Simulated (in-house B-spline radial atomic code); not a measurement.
Successive ionisation energies of protactinium; each step leads to the configuration of the next row (after the last: [Xe] 4f14 5d3/2(4) 5d5/2(1)). Dirac energy differences include first-order Breit, QED and recoil terms. NIST's values go from ground level to ground level; the uncertainty of those that are theory runs from under 0.1 % in few-electron ions to several per cent in heavy many-electron ones. Computed with an all-electron radial atomic-structure program (B-spline basis): Dirac-Hartree-Fock, jj configuration that fills j = l - 1/2 first, finite nuclei.

Some pairs differ by more than the removed electron.

A number in brackets counts the electrons of a j subshell.

```csv
ion,configuration,ionisation energy (eV),tabulated value (eV),tabulated kind,computed minus tabulated (eV),highest orbital,largest mean radius (bohr)
Pa,[Rn] 5f5/2(2) 6d3/2(1) 7s2,4.9,5.89,semi-empirical,-1.0,7s1/2,4.4448
Pa+,[Rn] 5f5/2(2) 7s2,10.9,11.9,semi-empirical,-1.0,7s1/2,3.9447
Pa2+,[Rn] 5f5/2(2) 6d3/2(1),17.4,18.6,semi-empirical,-1.2,6d3/2,2.7777
Pa3+,[Rn] 5f5/2(2),28.6,30.9,semi-empirical,-2.3,5f5/2,1.8916
Pa4+,[Rn] 5f5/2(1),43.2,44.3,tabulated theory,-1.1,5f5/2,1.827
Pa5+,[Xe] 4f14 5d10 6s2 6p6,72.5,72,tabulated theory,0.5,6p3/2,1.7673
Pa6+,[Xe] 4f14 5d10 6s2 6p1/2(2) 6p3/2(3),85.2,85.1,tabulated theory,0.1,6p3/2,1.73
Pa7+,[Xe] 4f14 5d10 6s2 6p1/2(2) 6p3/2(2),98.3,98.9,tabulated theory,-0.6,6p3/2,1.6966
Pa8+,[Xe] 4f14 5d10 6s2 6p1/2(2) 6p3/2(1),111.7,111,tabulated theory,0.7,6p3/2,1.6655
Pa9+,[Xe] 4f14 5d10 6s2 6p1/2(2),136.8,137,tabulated theory,-0.2,6p1/2,1.505
Pa10+,[Xe] 4f14 5d10 6s2 6p1/2(1),152.7,153,tabulated theory,-0.3,6p1/2,1.4792
Pa11+,[Xe] 4f14 5d10 6s2,186.5,187,tabulated theory,-0.5,6s1/2,1.3662
Pa12+,[Xe] 4f14 5d10 6s1,204.0,203,tabulated theory,1.0,6s1/2,1.3471
Pa13+,[Xe] 4f14 5d10,291.9,292,tabulated theory,-0.1,5d5/2,0.87838
Pa14+,[Xe] 4f14 5d3/2(4) 5d5/2(5),317.0,316,tabulated theory,1.0,5d5/2,0.86728
Pa15+,[Xe] 4f14 5d3/2(4) 5d5/2(4),342.6,342,tabulated theory,0.6,5d5/2,0.85703
Pa16+,[Xe] 4f14 5d3/2(4) 5d5/2(3),368.6,369,tabulated theory,-0.4,5d5/2,0.84719
Pa17+,[Xe] 4f14 5d3/2(4) 5d5/2(2),395.1,395,tabulated theory,0.1,5d5/2,0.83771
```

(1) Where is the largest jump?

(2) How far is this level of theory from the measured and semi-empirical values?

## Answers

(1) From Pa to Pa+, by a factor of 2.24 (4.855 to 10.898 eV); the highest orbital goes from 7s1/2 to 7s1/2.

(2) Over those 4 rows the differences run from -2.25 to -1 eV (mean absolute value 1.4 eV). The calculation leaves out correlation and, in open shells, the multiplet splittings that an average leaves out.

Run times: 19 timed runs behind this took 1.1 to 2.8 s of wall time each (median 1.6 s), on one thread (processor not recorded).
